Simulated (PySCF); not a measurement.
Field gradients from PBE0/pcSseg-1 densities (PySCF, non-relativistic) at GFN2-xTB geometries, isolated species, one conformer each; χzz is the principal value of largest magnitude, with Q(14N) = 0.02044 b, Q(17O) = −0.0256 b, Q(35Cl) = −0.0817 b. Where η is near 1, a small change in the tensor can flip the sign of χzz. GFN2-xTB bond lengths can be off by several hundredths of an ångström, more for odd bonds, and the gradients follow them. The small basis limits the accuracy of the gradients.

Question: Rank these 14N sites by the size of the quadrupole coupling, smallest first.
A. N4 (ring nitrogen) in `[CH3:1][c:2]1[n-:3][n:4][n:5][c:6]1[CH:7]1[CH2:8][CH2:9]1`
B. The imine nitrogen of `C/C=C1/[C@@H](/C=N\C)[C@H]1CC`
C. N9 (silicon-bound nitrogen) in `[CH3:1][CH:2]([CH3:3])[Si@H:4]([CH2:5][C:6]#[N:7])[SiH2:8][NH2:9]`
D. The nitrogen bonded to 2 C of `CCCCC#[N+]C`
E. N6 (nitrogen bridging silicon atoms) in `[NH2:1][Si@@H:2]1[CH2:3][CH2:4][Si@@H:5]([NH:6][SiH3:7])[O:8]1`
F. N5 (silicon-bound nitrogen) in `[CH3:1][C:2](=[O:3])[Si@H:4]([NH2:5])[N:6]([SiH3:7])[SiH3:8]`

Answer: D (0.400 MHz), E (3.559 MHz), F (4.169 MHz), C (4.420 MHz), A (4.713 MHz), B (5.323 MHz).

Q: These 17O couplings (χzz in MHz, η) are listed in rising order: (-12.27, 0.95); (-10.67, 0.23); (-7.780, 0.15); (-4.901, 0.28); (11.52, 0.55). Assign them to: the carbonyl oxygen of `CC(=O)[Si@H](N)N([SiH3])[SiH3]`; O2 (ether oxygen) in `[CH3:1][O:2][C:3]([CH3:4])([CH3:5])[C:6](=[O:7])[Cl:8]`; O9 (sulfonyl oxygen) in `[O:1]=[CH:2][c:3]1[cH:4][c:5]([F:6])[c:7]([S:8](=[O:9])(=[O:10])[Cl:11])[s:12]1`; the siloxane oxygen of `N[Si@@H]1CC[Si@@H](N[SiH3])O1`; O6 (ester single-bonded oxygen) in `[N:1]#[C:2]/[C:3](=[CH:4]/[F:5])[O:6][CH:7]=[O:8]`.

A: -12.27 MHz, η 0.95: O2 (ether oxygen) in `[CH3:1][O:2][C:3]([CH3:4])([CH3:5])[C:6](=[O:7])[Cl:8]`; -10.67 MHz, η 0.23: O6 (ester single-bonded oxygen) in `[N:1]#[C:2]/[C:3](=[CH:4]/[F:5])[O:6][CH:7]=[O:8]`; -7.780 MHz, η 0.15: O9 (sulfonyl oxygen) in `[O:1]=[CH:2][c:3]1[cH:4][c:5]([F:6])[c:7]([S:8](=[O:9])(=[O:10])[Cl:11])[s:12]1`; -4.901 MHz, η 0.28: the siloxane oxygen of `N[Si@@H]1CC[Si@@H](N[SiH3])O1`; 11.52 MHz, η 0.55: the carbonyl oxygen of `CC(=O)[Si@H](N)N([SiH3])[SiH3]`.

Question: Rank these 35Cl sites by the size of the quadrupole coupling, smallest first.
A. The chlorine of a CCl3 group of `ClC(Cl)(Cl)C1=CCC1`
B. The chlorine bonded to C of `COC(C)(C)C(=O)Cl`
C. The alkyl chlorine of `Cl[C@@H]1[SiH2]C=C1C1CCC1`

Answer: B (62.42 MHz), C (73.27 MHz), A (82.94 MHz).

All sites together:

```tsv
nucleus	site	Vzz (au)	η	χzz (MHz)
14N	N9 (silicon-bound nitrogen) in [CH3:1][CH:2]([CH3:3])[Si@H:4]([CH2:5][C:6]#[N:7])[SiH2:8][NH2:9]	-0.920	0.25	-4.420
14N	the imine nitrogen of C/C=C1/[C@@H](/C=N\C)[C@H]1CC	-1.108	0.23	-5.323
14N	N5 (silicon-bound nitrogen) in [CH3:1][C:2](=[O:3])[Si@H:4]([NH2:5])[N:6]([SiH3:7])[SiH3:8]	-0.868	0.36	-4.169
14N	the nitrogen bonded to 2 C of CCCCC#[N+]C	0.083	0.45	0.400
14N	N4 (ring nitrogen) in [CH3:1][c:2]1[n-:3][n:4][n:5][c:6]1[CH:7]1[CH2:8][CH2:9]1	-0.981	0.56	-4.713
14N	N6 (nitrogen bridging silicon atoms) in [NH2:1][Si@@H:2]1[CH2:3][CH2:4][Si@@H:5]([NH:6][SiH3:7])[O:8]1	-0.741	0.52	-3.559
17O	the carbonyl oxygen of CC(=O)[Si@H](N)N([SiH3])[SiH3]	-1.916	0.55	11.52
17O	O2 (ether oxygen) in [CH3:1][O:2][C:3]([CH3:4])([CH3:5])[C:6](=[O:7])[Cl:8]	2.040	0.95	-12.27
17O	O9 (sulfonyl oxygen) in [O:1]=[CH:2][c:3]1[cH:4][c:5]([F:6])[c:7]([S:8](=[O:9])(=[O:10])[Cl:11])[s:12]1	1.293	0.15	-7.780
17O	the siloxane oxygen of N[Si@@H]1CC[Si@@H](N[SiH3])O1	0.815	0.28	-4.901
17O	O6 (ester single-bonded oxygen) in [N:1]#[C:2]/[C:3](=[CH:4]/[F:5])[O:6][CH:7]=[O:8]	1.774	0.23	-10.67
35Cl	the chlorine of a CCl3 group of ClC(Cl)(Cl)C1=CCC1	4.321	0.00	-82.94
35Cl	the alkyl chlorine of Cl[C@@H]1[SiH2]C=C1C1CCC1	3.817	0.03	-73.27
35Cl	the chlorine bonded to C of COC(C)(C)C(=O)Cl	3.251	0.36	-62.42
```

Timing: 11 timed runs behind this (PBE0/pcSseg-1 NMR shielding; inputs of 10 to 25 atoms) took 19 s to 1.8 min of wall time each (median 58 s), on one thread of various AMD EPYC and Arm Neoverse processors (where recorded). Some hosts were shared with other jobs, which can slow a run.
